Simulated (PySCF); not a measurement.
# RaS: from constants to spectrum

RHF-CCSD(T) constants of RaS, ¹Σ⁺ (singlet), closed shell (Ra cc-pVTZ-X2C, S cc-pVTZ-DK; spin-free X2C with a Gaussian nucleus (PySCF 2.14); masses 226.0254 and 31.9721 u):

```
ωe              : 334.2 cm⁻¹
ωexe            : 1.07 cm⁻¹
Be              : 0.086333 cm⁻¹
αe              : 0.000320 cm⁻¹
D (centrifugal) : 2.3e-08 cm⁻¹
De to Ra + S    : 3.25 eV
```

Q: Give the band origin of the fundamental and the first lines of its P and R branches.

A: ν0 = ωe − 2ωexe = 332.1 cm⁻¹, B0 = 0.086173, B1 = 0.085853 cm⁻¹.

```csv
J″,P(J″) − ν0,R(J″) − ν0
0,,0.172
1,-0.172,0.343
2,-0.345,0.513
3,-0.519,0.683
4,-0.693,0.852
5,-0.868,1.021
6,-1.044,1.188
```

Q: Near which J would the R branch turn back, without centrifugal distortion?

A: At J ≈ (B0 + B1)/(2(B0 − B1)) − 1 ≈ 270.

Correlated steps freeze 39 core orbitals. These are scalar-relativistic numbers at best; spin–orbit coupling would shift them, the dissociation energy most. Where the molecule has an RHF reference, its open-shell atoms are computed with UHF. The CCSD T1 diagnostic is raised, a sign that a single reference may not be enough here.
